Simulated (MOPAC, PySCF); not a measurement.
[Hf(OCH3)4], neutral singlet in the gas phase. 

Cartesian coordinates (Å):
```xyz
21

Hf     0.5658    -0.5169    -0.2273
O      0.5525    -0.7978     1.6999
C      0.5190    -0.9679     3.0819
H      0.5270    -2.0487     3.3574
H     -0.3987    -0.5142     3.5249
H      1.4003    -0.4897     3.5706
O      1.8669     0.8604    -0.6754
C      2.7686     1.8744    -0.9913
H      3.5661     1.9636    -0.2168
H      2.2584     2.8635    -1.0643
H      3.2695     1.6810    -1.9689
O      1.0443    -2.1765    -1.1263
C      1.4458    -3.3415    -1.7762
H      2.0820    -3.1129    -2.6634
H      0.5675    -3.9282    -2.1342
H      2.0374    -4.0010    -1.0987
O     -1.2023     0.0482    -0.8148
C     -2.4594     0.4128    -1.2914
H     -2.4325     1.4150    -1.7803
H     -3.2071     0.4612    -0.4653
H     -2.8367    -0.3188    -2.0441
```
Charge 0, multiplicity 1.

All levels are single points at this geometry (BP86-D3(BJ)/def2-SVP); Pople sets use spherical d functions. Orbital energies aren't observables, and empty levels follow the basis.

BP86/6-31G* (LANL2DZ on Hf) in PySCF gives HOMO (eV) = -5.84.

Task: Estimate the HOMO (eV) from each of these levels: TPSSh-D3(BJ)/def2-TZVP in PySCF; B3LYP/6-311+G** (LANL2DZ on Hf) in PySCF; M06-2X/6-31G* (LANL2DZ on Hf) in PySCF; PBE/6-31G* (LANL2DZ on Hf) in PySCF; SVWN5/6-31G* (LANL2DZ on Hf) in PySCF; HF/6-31G* (LANL2DZ on Hf) in PySCF; PM6 in MOPAC; PM7 in MOPAC.

Result: 
```json
[
 {"level": "TPSSh-D3(BJ)/def2-TZVP in PySCF", "HOMO (eV)": "-6.70"},
 {"level": "B3LYP/6-311+G** (LANL2DZ on Hf) in PySCF", "HOMO (eV)": "-7.31"},
 {"level": "M06-2X/6-31G* (LANL2DZ on Hf) in PySCF", "HOMO (eV)": "-8.84"},
 {"level": "PBE/6-31G* (LANL2DZ on Hf) in PySCF", "HOMO (eV)": "-5.73"},
 {"level": "SVWN5/6-31G* (LANL2DZ on Hf) in PySCF", "HOMO (eV)": "-5.83"},
 {"level": "HF/6-31G* (LANL2DZ on Hf) in PySCF", "HOMO (eV)": "-11.24"},
 {"level": "PM6 in MOPAC", "HOMO (eV)": "-9.42"},
 {"level": "PM7 in MOPAC", "HOMO (eV)": "-10.24"}
]
```
